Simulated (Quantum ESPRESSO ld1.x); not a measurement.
All-electron atom: Po22+ in [Kr] 4d10 4f14 5s2 (the NIST ground configuration).

Calculated with ld1.x of Quantum ESPRESSO 7.5: Dirac Kohn-Sham, BLYP, spin-unpolarised, spherical densities, point nucleus.

Energy parts (hartree):
part                     energy
total                 -22059.68
kinetic                25956.42
electron-nucleus      -54798.21
Hartree                 7170.34
exchange-correlation    -388.23

Orbitals (lengths in bohr, moments of r in powers of bohr; <r^-3> diverges for s and p1/2; r(max) is where P^2 peaks):
| orbital | occ. | eigenvalue (hartree) | r(max) | <r^-3> | <1/r> | <r^2> |
|---|---|---|---|---|---|---|
| 1s1/2 | 2 | -3442.66 | 0.0094 | - | 105.4 | 0.0003352 |
| 2s1/2 | 2 | -637.181 | 0.055 | - | 26.17 | 0.005011 |
| 2p1/2 | 2 | -613.257 | 0.041 | - | 26.09 | 0.003513 |
| 2p3/2 | 4 | -522.876 | 0.048 | 25500 | 20.53 | 0.004690 |
| 3s1/2 | 2 | -169.332 | 0.157 | - | 9.592 | 0.03240 |
| 3p1/2 | 2 | -158.530 | 0.146 | - | 9.497 | 0.02937 |
| 3p3/2 | 4 | -138.182 | 0.162 | 6095 | 8.037 | 0.03563 |
| 3d3/2 | 4 | -120.598 | 0.125 | 1074 | 7.940 | 0.02705 |
| 3d5/2 | 6 | -116.294 | 0.129 | 867.3 | 7.620 | 0.02874 |
| 4s1/2 | 2 | -53.9258 | 0.348 | - | 4.103 | 0.1528 |
| 4p1/2 | 2 | -49.1950 | 0.345 | - | 3.995 | 0.1540 |
| 4p3/2 | 4 | -44.0741 | 0.377 | 1547 | 3.495 | 0.1830 |
| 4d3/2 | 4 | -36.3923 | 0.368 | 251.3 | 3.314 | 0.1859 |
| 4d5/2 | 6 | -35.4232 | 0.377 | 198.5 | 3.204 | 0.1952 |
| 4f5/2 | 6 | -25.3954 | 0.327 | 46.39 | 2.922 | 0.1954 |
| 4f7/2 | 8 | -25.1592 | 0.332 | 43.97 | 2.882 | 0.1999 |
| 5s1/2 | 2 | -23.6819 | 0.716 | - | 1.925 | 0.6061 |

The highest occupied level is 5s1/2 at -644.42 eV. For comparison, the ionisation energy in NIST's Atomic Spectra Database is 670 eV (theoretical). In exact Kohn-Sham theory the highest level is minus the ionisation energy; the functional's error, spin-orbit coupling or QED terms that a run lacks, the filling of open shells and the uncertainty of a tabulated value can all part the two.

The calculation behind this took 1.4 s of wall time on one thread (processor not recorded).
